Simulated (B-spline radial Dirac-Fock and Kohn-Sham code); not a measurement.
# X-ray scattering factor of Th⁵⁰⁺

System: Th⁵⁰⁺, [Kr] 4d4.

Level of theory: configuration-average Dirac-Fock orbitals; a radial B-spline solver. f₀ is the Fourier transform of the spherical electron density, S the Waller-Hartree incoherent function, and s = sin θ/λ.

| s (Å⁻¹) | f₀ | S |
| --- | --- | --- |
| 0 | 40.000 | 0.000 |
| 0.05 | 39.966 | 0.030 |
| 0.1 | 39.865 | 0.120 |
| 0.15 | 39.698 | 0.269 |
| 0.2 | 39.465 | 0.475 |
| 0.25 | 39.170 | 0.734 |
| 0.3 | 38.814 | 1.044 |
| 0.35 | 38.400 | 1.400 |
| 0.4 | 37.932 | 1.799 |
| 0.45 | 37.414 | 2.235 |
| 0.5 | 36.850 | 2.703 |
| 0.6 | 35.600 | 3.718 |
| 0.7 | 34.219 | 4.805 |
| 0.8 | 32.746 | 5.932 |
| 0.9 | 31.219 | 7.069 |
| 1 | 29.672 | 8.195 |
| 1.1 | 28.138 | 9.297 |
| 1.2 | 26.644 | 10.365 |
| 1.4 | 23.857 | 12.384 |
| 1.6 | 21.419 | 14.246 |
| 1.8 | 19.360 | 15.952 |
| 2 | 17.650 | 17.507 |
| 2.5 | 14.473 | 20.761 |
| 3 | 12.100 | 23.297 |
| 3.5 | 10.069 | 25.389 |
| 4 | 8.356 | 27.187 |
| 5 | 6.086 | 30.094 |
| 6 | 4.996 | 32.253 |

f₀ starts at the number of electrons, 40, and has fallen to half at s ≈ 1.74 Å⁻¹. The sum of ⟨r²⟩ over the electrons is 1.835 bohr².

Values without a named source are computed, but for edge energies of neutral atoms, which are taken from tables.
